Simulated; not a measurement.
The numbers below are computed, except where a source is named.
Question: All-electron atom: Am20+ in [Xe] 4f14 5d5 6s2 (not the ground configuration). Code: a radial shooting solver on a logarithmic mesh with Libxc functionals. Model: scalar-relativistic Kohn-Sham, PBE, spin-polarised, spherical densities, finite nucleus; open shells are filled with parallel spins first (spin-orbit coupling, left out, can overturn this in heavy ions); Fermi nuclear charge, rms radius 5.9048 fm. Some entries of the table are withheld. Estimate them.

orbital  occ.  eigenvalue (Ry)  r(max) (bohr)  <r^2> (bohr^2)
1s up       1        -9250.554       0.007663       0.0002390
1s down     1        -9250.553       0.007663       0.0002390
2s up       1        -1778.805        0.04596        0.003553
2s down     1        -1778.700        0.04596        0.003553
2p up       3        -1467.852        0.03962        0.003231
2p down     3        -1467.762        0.03962        0.003231
3s up       1        -478.6642         0.1303         0.02274
3s down     1        -478.6186         0.1303         0.02274
3p up       3        -392.9445         0.1338         0.02468
3p down     3        -392.8948         0.1338         0.02468
3d up       5        -322.0547         0.1095         0.02060
3d down     5        -321.9745         0.1095         0.02060
4s up       1        -148.3692         0.2892          0.1038
4s down     1        -148.2741         0.2893          0.1038
4p up       3        -120.2868         0.3104          0.1218
4p down     3        -120.1984         0.3105          0.1217
4d up       5        -93.27341         0.3128          0.1318
4d down     5        -93.16744         0.3129          0.1315
4f up       7        -65.18097         0.2692          0.1267
4f down     7        -65.06739         0.2692          0.1262
5s up       1        -57.25113         0.5892          0.4127
5s down     1        -56.77659         0.5872          0.4106
5p up       3        -47.88906         0.6493             (1)
5p down     3        -47.35236         0.6473             (2)
5d up       5        -38.10925            (3)          0.6189
5d down     0        -37.56227            (4)          0.6214
6s up       1        -29.18839          1.092           1.315
6s down     1        -28.91554          1.097           1.331

Answer: 
(1) 5p up <r^2> (bohr^2): 0.5042
(2) 5p down <r^2> (bohr^2): 0.5033
(3) 5d up r(max) (bohr): 0.7107
(4) 5d down r(max) (bohr): 0.7094

Run time: the run behind this took 0.3 s (wall time) on one thread (processor not recorded).
